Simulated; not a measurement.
Values are calculated unless marked as measured or tabulated.
Species: the cerium ion Ce4+. Configuration: [Kr] 4d10 5s2 5p5 5d1 (not the ground configuration). Code: a radial shooting solver on a logarithmic mesh with Libxc functionals. Model: Dirac Kohn-Sham, BLYP, spin-unpolarised, spherical densities, point nucleus; open shells fill j = l - 1/2 first.

X-ray form factor f0, the Fourier transform of the density (f0(0) = 54):

| sin(theta)/lambda (1/angstrom) | f0 (electrons) |
|---|---|
| 0.05 | 53.342 |
| 0.1 | 51.512 |
| 0.15 | 48.870 |
| 0.2 | 45.842 |
| 0.25 | 42.784 |
| 0.3 | 39.914 |
| 0.4 | 35.016 |
| 0.5 | 31.085 |
| 0.6 | 27.781 |
| 0.8 | 22.527 |
| 1 | 18.921 |
| 1.25 | 16.000 |
| 1.5 | 13.774 |
| 2 | 9.883 |

Cost: the run behind this took 0.2 s on one thread (processor not recorded).
